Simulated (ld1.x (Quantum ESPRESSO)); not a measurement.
**Pseudopotential generation for nickel (Ni): TM, LDA (PZ), scalar-relativistic.**

| Item | Value |
| --- | --- |
| Element | nickel |
| Generator | ld1.x (Quantum ESPRESSO) 7.5 |
| Type | norm-conserving Troullier–Martins (Kleinman–Bylander form) |
| Functional | LDA (PZ) |
| Relativity | scalar-relativistic |
| Frozen core | [Ar] |
| Valence charge | 10 |
| Reference configuration | 3d8 4s1.5 4p0 (charge +0.5) |
| Partial waves | 4p (bound, empty): rc 2.95 bohr; 3d (bound): rc 0.70 bohr; 4s (bound): rc 2.15 bohr |
| Local potential | the s channel |
| Core correction | none |

Is a potential produced?

No. ld1.x (Quantum ESPRESSO) 7.5 stopped with "run_pseudo: Errors in PS-KS equation": the pseudo-atom solver did not find the valence states with the expected number of nodes, which is the usual sign of a ghost state.

Timing: the run behind this lasted 0.28 s of wall time on one thread (processor not recorded).
